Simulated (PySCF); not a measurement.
A calculated (PBE, PySCF 2.14, aug-cc-pVTZ-X2C, the spin-free X2C one-electron Hamiltonian (Gaussian nucleus)) atom or ion has these occupied shells.

| shell | electrons | orbital energy (eV) | rms radius, mean of both spins (bohr) |
| --- | --- | --- | --- |
| 1s β | 1 | -100878.1 | 0.0166 |
| 1s α | 1 | -100878.1 | 0.0166 |
| 2s α | 1 | -18450.1 | 0.0672 |
| 2s β | 1 | -18450.1 | 0.0672 |
| 2p α | 3 | -15706.0 | 0.0626 |
| 2p β | 3 | -15706.0 | 0.0626 |
| 3s α | 1 | -4552.1 | 0.171 |
| 3s β | 1 | -4552.1 | 0.171 |
| 3p α | 3 | -3773.9 | 0.175 |
| 3p β | 3 | -3773.9 | 0.175 |
| 3d α | 5 | -2993.1 | 0.160 |
| 3d β | 5 | -2993.1 | 0.160 |
| 4s α | 1 | -1101.2 | 0.372 |
| 4s β | 1 | -1101.2 | 0.372 |
| 4p α | 3 | -844.60 | 0.398 |
| 4p β | 3 | -844.59 | 0.398 |
| 4d α | 5 | -553.42 | 0.420 |
| 4d β | 5 | -553.42 | 0.420 |
| 4f α | 7 | -243.46 | 0.431 |
| 4f β | 7 | -243.45 | 0.431 |
| 5s α | 1 | -220.90 | 0.797 |
| 5s β | 1 | -220.89 | 0.797 |
| 5p α | 3 | -144.65 | 0.897 |
| 5p β | 3 | -144.65 | 0.897 |
| 5d α | 5 | -57.855 | 1.10 |
| 5d β | 5 | -57.851 | 1.10 |
| 6s α | 1 | -28.691 | 1.88 |
| 6s β | 1 | -28.651 | 1.88 |
| 6p α | 3 | -12.783 | 2.40 |
| 6p β | 3 | -12.680 | 2.40 |
| 6d α | 1 | -0.965 | 7.38 |

(1) Name the element and its charge.

Results:

(1) Fr (francium, neutral), in [Rn] 6d1, 2D determinant (an excited configuration).
